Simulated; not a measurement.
```yaml
crystal:
  periodic: [false, false, false]
  atoms:
    - {symbol: Ge, position_ang: [0.362599, -0.137765, -1.830227]}
    - {symbol: C, position_ang: [-0.257709, -1.382533, -3.217426]}
    - {symbol: C, position_ang: [1.902413, 0.920478, -2.461695]}
    - {symbol: N, position_ang: [-0.985774, 1.021762, -1.286839]}
    - {symbol: Ge, position_ang: [-1.608823, 0.913703, 0.471689]}
    - {symbol: C, position_ang: [-2.582801, 2.572515, 0.864774]}
    - {symbol: C, position_ang: [-2.702536, -0.702607, 0.625900]}
    - {symbol: N, position_ang: [-0.210567, 0.749857, 1.702028]}
    - {symbol: Ge, position_ang: [1.074681, -0.556153, 1.395461]}
    - {symbol: C, position_ang: [2.858469, 0.250992, 1.622940]}
    - {symbol: C, position_ang: [0.831908, -2.107001, 2.574455]}
    - {symbol: N, position_ang: [0.741235, -1.160953, -0.329516]}
    - {symbol: H, position_ang: [-1.131894, -1.951770, -2.845602]}
    - {symbol: H, position_ang: [-0.564941, -0.821867, -4.122201]}
    - {symbol: H, position_ang: [0.543117, -2.094524, -3.501721]}
    - {symbol: H, position_ang: [2.715254, 0.251334, -2.807096]}
    - {symbol: H, position_ang: [2.293302, 1.555436, -1.642293]}
    - {symbol: H, position_ang: [1.608636, 1.576856, -3.306026]}
    - {symbol: H, position_ang: [-0.865084, 1.984673, -1.620400]}
    - {symbol: H, position_ang: [-1.910489, 3.451065, 0.796121]}
    - {symbol: H, position_ang: [-3.006210, 2.534800, 1.887498]}
    - {symbol: H, position_ang: [-3.411668, 2.709383, 0.142712]}
    - {symbol: H, position_ang: [-3.085999, -0.817395, 1.658469]}
    - {symbol: H, position_ang: [-3.553036, -0.666774, -0.082206]}
    - {symbol: H, position_ang: [-2.069619, -1.576909, 0.378045]}
    - {symbol: H, position_ang: [0.181017, 1.650344, 2.000081]}
    - {symbol: H, position_ang: [3.648219, -0.507558, 1.453621]}
    - {symbol: H, position_ang: [2.976976, 0.654543, 2.649064]}
    - {symbol: H, position_ang: [3.005134, 1.076304, 0.898640]}
    - {symbol: H, position_ang: [-0.206439, -2.481681, 2.485979]}
    - {symbol: H, position_ang: [1.532332, -2.923702, 2.307234]}
    - {symbol: H, position_ang: [1.013277, -1.819993, 3.628779]}
    - {symbol: H, position_ang: [0.865031, -2.164871, -0.490272]}
basis:
  gaussian: {orbitals: def2-TZVP, initial_orbitals: start.molden}
hamiltonian: {xc: pbe0, dispersion: d4}
scf: {omitted_lower_state_checks: [starts]}
output: {orbitals: {seedname: orbitals}}
```

The file start.molden holds the orbitals of an earlier run on this structure, at another level or in another basis.

```sh
$ dft run in.yaml --threads 4 --pin off --events-out ev --progress --plain --max-ram 6963MiB
```

(1) Does this run fit into the memory that it is given?

Results:

(1) No. It has 549 basis functions, and the program plans for 8 GiB where 7 GiB are given.

Time and hardware: the PBE0-D4/def2-TZVP single point behind this (33 atoms in its input) lasted 8 s of wall time on 4 threads of Intel Xeon 6975P-C. The host was shared, and the program was a development build.
